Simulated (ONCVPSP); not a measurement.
uranium, ONCV: configuration errors across variants

* Element: U (Z = 92)
* Generator: ONCVPSP 4.0.1
* Type: optimised norm-conserving Vanderbilt (ONCV)
* Functional: revPBE
* Relativity: scalar-relativistic
* Frozen core: [Xe] 4f14 5d10
* Valence charge: 14
* Reference configuration: 5f2 6s2 6p6 6d2 7s2
* Partial waves: 6s+7s: rc 2.15 bohr, ncon 4, nbas 8, qcut 5.8 1/bohr, 2 projectors; 6p: rc 1.95 bohr, ncon 3, nbas 7, qcut 5.1 1/bohr, 2 projectors, debl 3.3 Ha; 6d: rc 3.95 bohr, ncon 4, nbas 9, qcut 3.6 1/bohr, 1 projector; 5f: rc 1.85 bohr, ncon 3, nbas 8, qcut 10.2 1/bohr, local
* Local potential: the f channel
* Core correction: Teter function, fcfact 4.5, rcfact 1

All-electron excitation energies from the reference (eV): (1) 5f3 6s2 6p6 6d1 7s2 -2.170; (2) 5f3 6s2 6p6 6d1 7s1 4.458; (3) 5f3 6s2 6p6 6d1 7s0 16.371; (4) 5f3 6s2 6p6 6d1 7s0 7p1 8.415.

A true bound ghost makes a file unfit for plane-wave use even where its test errors are small: the radial tests pick states by their node count and pass the ghost by.

Errors AE − PS in meV (a dash: test not solved or not reliable):

| change | (1) | (2) | (3) | (4) | bound ghosts | GHOST(+) flags above zero |
| --- | --- | --- | --- | --- | --- | --- |
| base | -101 | -91 | -80 | -78 | s | s, p, d |
| core correction Teter function, fcfact 4.5, rcfact 0.96 | -98 | -88 | -77 | -76 | s | s, p, d |
| core correction Teter function, fcfact 4.5, rcfact 1.14 | -110 | -99 | -88 | -87 | s | s, p, d |
| core correction Teter function, fcfact 4.5, rcfact 1.34 | -120 | -109 | -98 | -97 | s | s, p, d |
| core correction Teter function, fcfact 4.5, rcfact 1.52 | -125 | -116 | -112 | -109 | s | s, p, d |
| core correction Teter function, fcfact 4.5, rcfact 1.7 | -131 | -127 | -152 | -138 | s | s, p, d |
| core correction Teter function, fcfact 4.5, rcfact 2 | -143 | -172 | -370 | -254 | s | s, p, d |

**Question.** Give the same row for: core correction Teter function, fcfact 4.5, rcfact 1.86.

**Answer.** -137, -145, -239, -190; bound ghosts: s; GHOST(+) flags above zero: s, p, d.

Cost: 8 timed runs behind this took 5.1 to 5.3 s of wall time each (median 5.2 s), on one thread (processor not recorded).
